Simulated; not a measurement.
Values are calculated unless marked as measured or tabulated.
Task: These are the eigenvalues of the occupied orbitals of an atom or ion with whole-number occupations (Ry). Level of theory: scalar-relativistic Kohn-Sham, PBEsol, spin-polarised, spherical densities, point nucleus (a radial shooting solver on a logarithmic mesh with Libxc functionals).

1s up: -7251.698
1s down: -7251.693
2s up: -1323.169
2s down: -1323.167
2p up: -1122.115
2p down: -1122.111
3s up: -326.9355
3s down: -326.9327
3p up: -270.1144
3p down: -270.1113
3d up: -215.7834
3d down: -215.7805
4s up: -80.37292
4s down: -80.36843
4p up: -61.77562
4p down: -61.77081
4d up: -41.38597
4d down: -41.38061
4f up: -19.15739
4f down: -19.15153
5s up: -18.03119
5s down: -18.01882
5p up: -12.59146
5p down: -12.57831
5d up: -6.58245
5d down: -6.55402
6s up: -4.61518
6s down: -4.48633
6p up: -3.35596

Which element is it, and in what charge state? The configuration may be excited. Open shells, if any, are filled with parallel spins first.

Result: Z = 86, radon, charge +4: Rn4+ in [Hg] 6p2. The list shows which subshells hold electrons but not how many an open one holds; the 1s level, -3625.8 hartree, gives Z - s = 85.2 by -(Z - s)^2/2, which with screening and relativity narrows Z to a few neighbours, and the depths of the outer levels then fix element, charge and occupations together.

Timing: the calculation behind this took 0.33 s (wall time) on one thread (processor not recorded).
